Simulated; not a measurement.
Reactions of `B[CH2][GeH3]`.

Isolated molecules relaxed with PBE0-D4/def2-TZVP; ΔE leaves out vibrations. CCSD(T)/CBS is the MP2 limit (def2-TZVPP, def2-QZVPP) plus CCSD(T) − MP2 in def2-TZVPP, frozen cores. This one scheme is used for every species. For As, Br, Ge outer-core shells are correlated without core-valence functions, which leaves a few kJ/mol of doubt a bond. Scalar relativity is left out up to krypton. One conformer a species, not always the lowest. Close contacts that the SMILES don't draw, and that count in the energies: H···B 1.36 Å in `B[As](C)[SiH3]`.

(1) Order these by ΔE at CCSD(T)/CBS, lowest first. (An estimate is asked.)
A. `B[CH2][GeH3]` + `C=N` → `C=N[CH2][GeH3]` + BH₃
B. `B[CH2][GeH3]` + `C[AsH][SiH3]` → `B[As](C)[SiH3]` + `[CH3][GeH3]`
C. `B[CH2][GeH3]` + `CS[SiH2]O` → `BO[SiH2]SC` + `[CH3][GeH3]`
D. `B[CH2][GeH3]` + `CCBr` → `C[CH]([GeH3])Br` + `BC`
E. `B[CH2][GeH3]` + `CNCN` → `BN(C)CN` + `[CH3][GeH3]`
F. `B[CH2][GeH3]` + `BO` → `BO[CH2][GeH3]` + BH₃
G. `B[CH2][GeH3]` + `C[SiH2]O` → `O[SiH2][CH2][GeH3]` + `BC`
H. `B[CH2][GeH3]` + `NCS` → `SC[NH][GeH3]` + `BC`

Largest T1 diagnostic: 0.014, for `BO`.

Results:

(1) E (-134.7 kJ/mol), C (-111.4 kJ/mol), B (-21.8 kJ/mol), H (-4.5 kJ/mol), G (+14.1 kJ/mol), D (+24.2 kJ/mol), A (+90.2 kJ/mol), F (+134.7 kJ/mol).

Wall-clock times of runs on species here (4 to 14 atoms): PBE0-D4/def2-TZVPP single point (20 runs), 0.45 to 6.5 s each; PBE0-D4/def2-TZVP vibrational analysis (13 runs), 3.5 s to 4.9 min each. They ran on 2 to 4 threads of various AMD EPYC, Arm Neoverse and Intel Xeon processors (where recorded). Some hosts were shared, so the times are rough. The program was a development build.
